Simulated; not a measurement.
The numbers below are computed, except where a source is named.
All-electron atom: Ts in [Rn] 5f14 6d10 7s2 7p5 (a chosen configuration; the ground configuration is not known).

Code: a radial shooting solver on a logarithmic mesh with Libxc functionals. Model: scalar-relativistic Kohn-Sham, PBE, spin-polarised, spherical densities, point nucleus; open shells are filled with parallel spins first (spin-orbit coupling, left out, can overturn this in heavy ions); hard spherical wall at 7 bohr.

Energy parts (eV):
total: -1447236.12
kinetic: 2073633.06
electron-nucleus: -4003540.01
Hartree: 503027.87
exchange-correlation: -20357.05

Orbitals (lengths in bohr, moments of r in powers of bohr; <r^-3> diverges for s and p1/2; r(90%) holds 90 % of the orbital's charge):
| orbital | occ. | eigenvalue (eV) | <1/r> | <r^-3> | <r^2> | r(90%) |
|---|---|---|---|---|---|---|
| 1s up | 1 | -220262.6 | 222.6 | - | 0.0001160 | 0.0171 |
| 1s down | 1 | -220262.6 | 222.6 | - | 0.0001160 | 0.0171 |
| 2s up | 1 | -45966.60 | 52.08 | - | 0.001682 | 0.0594 |
| 2s down | 1 | -45966.59 | 52.08 | - | 0.001682 | 0.0594 |
| 2p up | 3 | -32805.25 | 33.36 | 145100 | 0.001901 | 0.0647 |
| 2p down | 3 | -32805.24 | 33.36 | 145100 | 0.001901 | 0.0647 |
| 3s up | 1 | -12448.91 | 18.04 | - | 0.01113 | 0.146 |
| 3s down | 1 | -12448.91 | 18.04 | - | 0.01113 | 0.146 |
| 3p up | 3 | -8971.870 | 13.09 | 39000 | 0.01423 | 0.166 |
| 3p down | 3 | -8971.864 | 13.09 | 39000 | 0.01423 | 0.166 |
| 3d up | 5 | -7157.181 | 11.66 | 3161 | 0.01229 | 0.159 |
| 3d down | 5 | -7157.176 | 11.66 | 3161 | 0.01229 | 0.159 |
| 4s up | 1 | -3648.139 | 7.781 | - | 0.04979 | 0.300 |
| 4s down | 1 | -3648.130 | 7.781 | - | 0.04979 | 0.300 |
| 4p up | 3 | -2530.549 | 5.984 | 11550 | 0.06632 | 0.348 |
| 4p down | 3 | -2530.541 | 5.984 | 11550 | 0.06632 | 0.348 |
| 4d up | 5 | -1841.767 | 5.321 | 888.1 | 0.07176 | 0.367 |
| 4d down | 5 | -1841.758 | 5.321 | 888.2 | 0.07176 | 0.367 |
| 4f up | 7 | -1226.936 | 4.943 | 208.4 | 0.06412 | 0.358 |
| 4f down | 7 | -1226.928 | 4.943 | 208.4 | 0.06412 | 0.358 |
| 5s up | 1 | -999.8532 | 3.683 | - | 0.1890 | 0.578 |
| 5s down | 1 | -999.8370 | 3.683 | - | 0.1890 | 0.578 |
| 5p up | 3 | -625.0654 | 2.890 | 3416 | 0.2643 | 0.686 |
| 5p down | 3 | -625.0509 | 2.890 | 3416 | 0.2643 | 0.686 |
| 5d up | 5 | -369.6238 | 2.476 | 235.9 | 0.3348 | 0.781 |
| 5d down | 5 | -369.6058 | 2.476 | 235.9 | 0.3348 | 0.781 |
| 5f up | 7 | -139.2850 | 2.066 | 43.03 | 0.4512 | 0.931 |
| 5f down | 7 | -139.2605 | 2.066 | 43.03 | 0.4511 | 0.931 |
| 6s up | 1 | -209.5664 | 1.719 | - | 0.7385 | 1.14 |
| 6s down | 1 | -209.5252 | 1.719 | - | 0.7386 | 1.14 |
| 6p up | 3 | -102.3431 | 1.297 | 773.2 | 1.173 | 1.45 |
| 6p down | 3 | -102.3076 | 1.297 | 773.2 | 1.172 | 1.45 |
| 6d up | 5 | -30.5865 | 0.9592 | 37.06 | 2.078 | 1.98 |
| 6d down | 5 | -30.4724 | 0.9615 | 37.25 | 2.065 | 1.97 |
| 6f up | 0 | 7.6548 | 0.2966 | 0.3454 | 16.84 | 5.50 |
| 6f down | 0 | 8.0457 | 0.2930 | 0.3341 | 17.17 | 5.53 |
| 7s up | 1 | -24.9438 | 0.7004 | - | 3.855 | 2.65 |
| 7s down | 1 | -24.5885 | 0.7041 | - | 3.823 | 2.64 |
| 7p up | 3 | -5.9584 | 0.4469 | 80.04 | 8.748 | 4.10 |
| 7p down | 2 | -5.4063 | 0.4462 | 80.12 | 8.825 | 4.13 |
| 7d up | 0 | 3.6976 | 0.2912 | 2.441 | 17.45 | 5.45 |
| 7d down | 0 | 4.0829 | 0.2876 | 2.305 | 17.70 | 5.48 |

The highest occupied level is 7p down at -5.406 eV. The density falls to 0.001 e/bohr^3 at r = 4.81 bohr. The pressure on the wall is 0.870 GPa. Spin moment in Bohr magnetons: 1.

Cost: the run behind this took 0.49 s of wall time on one thread (processor not recorded).
